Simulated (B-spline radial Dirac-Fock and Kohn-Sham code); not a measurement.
**6p3/2 photoionisation of Cm²⁺ near threshold**

System: Cm²⁺, [Rn] 5f8. The computed 6p3/2 threshold is 38.80 eV; without correlation, outer thresholds are uncertain by 1 to 2 eV. With an open shell the threshold is an average over the terms of the final ion.

Model: the independent-particle Dirac-Slater model, thresholds from Dirac-Fock. Program: a radial finite-basis atomic code. Interchannel coupling and autoionising resonances are not included, so magnitudes near threshold are approximate.

Problem. How do σ and β run from threshold to 400 eV kinetic energy?

Solution. The cross section shows no minimum in this range. It is largest at the lowest energy, 4.00 Mb. β ranges from -0.31 (at 130.9 eV) to 1.96.

```tsv
kinetic energy (eV)	σ (Mb)	β
1.5	4.00	1.90
2.3	3.71	1.93
3.7	3.32	1.95
5.7	2.81	1.96
9.0	2.22	1.94
14.0	1.59	1.85
21.9	1.02	1.65
34.2	0.591	1.28
53.5	0.322	0.69
83.7	0.175	0.02
130.9	0.102	-0.31
204.6	0.0623	-0.21
319.9	0.0389	0.14
```

Run: 15 s of CPU time on 1 thread of Neoverse-N1 (shared host), peak memory 0.47 GiB.
